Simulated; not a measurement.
Results of a calculation; reference values are marked as such.
All-electron atom: the zirconium ion Zr4+ in [Kr].

Level of theory: Dirac Kohn-Sham, PBE, spin-unpolarised, spherical densities, finite nucleus; Fermi nuclear charge, rms radius 4.2694 fm (a radial shooting solver on a logarithmic mesh with Libxc functionals).

Energy parts (Ry):
part                        energy
total                  -7192.17521
kinetic                 7432.77422
electron-nucleus      -17244.20773
Hartree                 2845.06902
exchange-correlation    -225.81072

Orbitals (lengths in bohr, moments of r in powers of bohr; <r^-3> diverges for s and p1/2):
orbital  occ.  eigenvalue (Ry)  <r^-3>  small-component weight
1s1/2       2        -1312.665       -                2.12e-02
2s1/2       2        -184.5937       -                4.31e-03
2p1/2       2        -169.2434       -                4.31e-03
2p3/2       4        -162.9333    2035                4.18e-03
3s1/2       2        -32.88187       -                1.12e-03
3p1/2       2        -27.16818       -                1.07e-03
3p3/2       4        -26.16254   328.2                1.03e-03
3d3/2       4        -16.09422   46.54                9.18e-04
3d5/2       6        -15.91032   44.57                9.08e-04
4s1/2       2         -7.02251       -                2.45e-04
4p1/2       2         -5.44549       -                2.07e-04
4p3/2       4         -5.30420   46.35                2.01e-04
4d3/2       0         -2.98068   4.184                1.25e-04
4d5/2       0         -2.96449   4.014                1.24e-04
5s1/2       0         -2.44977       -                6.66e-05
5p1/2       0         -2.00893       -                5.65e-05

The highest occupied level is 4p3/2 at -72.167 eV. Summed over all electrons, <r^2> = 19.66 bohr^2, which gives a Langevin (diamagnetic) susceptibility term of -15.6 x 10^-6 cm^3/mol. The density falls to 0.001 e/bohr^3 at r = 2.89 bohr. The electron density at the nucleus is 7.474e+04 e/bohr^3. For comparison, the ionisation energy in NIST's Atomic Spectra Database is 80.35 eV (semi-empirical). In exact Kohn-Sham theory the highest level is minus the ionisation energy, but local and semilocal functionals leave it too shallow, through self-interaction and a potential that decays too fast; potentials with the right tail come closer.

Run on one thread of a shared host, so times are rough (Arm Neoverse N1): 0.15 s of CPU time, 0.15 s wall, 14 iterations on 2189 mesh points.
